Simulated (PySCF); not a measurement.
C5H9Cl, SMILES C(Cl)C1(CC1)C.

Coordinates come from a PBE0-D3(BJ)/def2-SVP optimisation. One conformer was computed; it need not be the lowest.

Two levels are set side by side: TDDFT-PBE/def2-SVPD (PySCF) and TDDFT-B3LYP/def2-SVPD (PySCF). Vertical, same geometry. The lowest singlet is HOMO→LUMO 88 % with PBE and HOMO−1→LUMO 41 %, HOMO→LUMO 24 %, HOMO−2→LUMO 13 %, HOMO−1→LUMO+1 12 % with the other functional; states are paired by order. Differences are taken from unrounded values.

| quantity | TDDFT-B3LYP | TDDFT-PBE | TDDFT-PBE minus TDDFT-B3LYP |
|---|---|---|---|
| lowest singlet excitation (eV) | 7.14 | 6.60 | -0.54 |
| lowest triplet excitation (TDA) (eV) | 6.53 | 6.24 | -0.30 |

Functionals without exact exchange tend to place singlet excitations lower, as here. Differences between two approximate levels are no errors against the true value.

Rough cost on one machine, each run with all the roots and properties that it gave: TDDFT-B3LYP against TDDFT-PBE about 4 times.
